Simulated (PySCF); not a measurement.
Method: PySCF with M06-2X/def2-TZVP // PBE0-D3(BJ)/def2-SVP. All species are isolated molecules in the gas phase. One relaxed conformer stands for a flexible species; it need not be the lowest. Excitations are Tamm–Dancoff values on a coarser integration grid. The basis has no diffuse functions, so Rydberg states are missing or too high.

Reference species: [Al(CH3)3(NH3)] (neutral, multiplicity 1).

```json
{
 "T1 excitation (TDA)": "5.99 eV",
 "HOMO": "-7.96 eV",
 "HOMO–LUMO gap": "8.39 eV"
}
```

After one change: the T1 excitation (TDA) falls by 0.13 eV; the HOMO drops by 0.13 eV; the HOMO–LUMO gap drops by 0.06 eV.

Problem. Name the change that produced these shifts. The new species is one of these.
A. [Al(CH3)3(pyridine)]
B. [Al(CH3)3(O(CH3)2)]
C. [Al(CH3)3(CH3OH)]
D. [Al(CH3)3(H2O)]

Solution. D, [Al(CH3)3(H2O)]
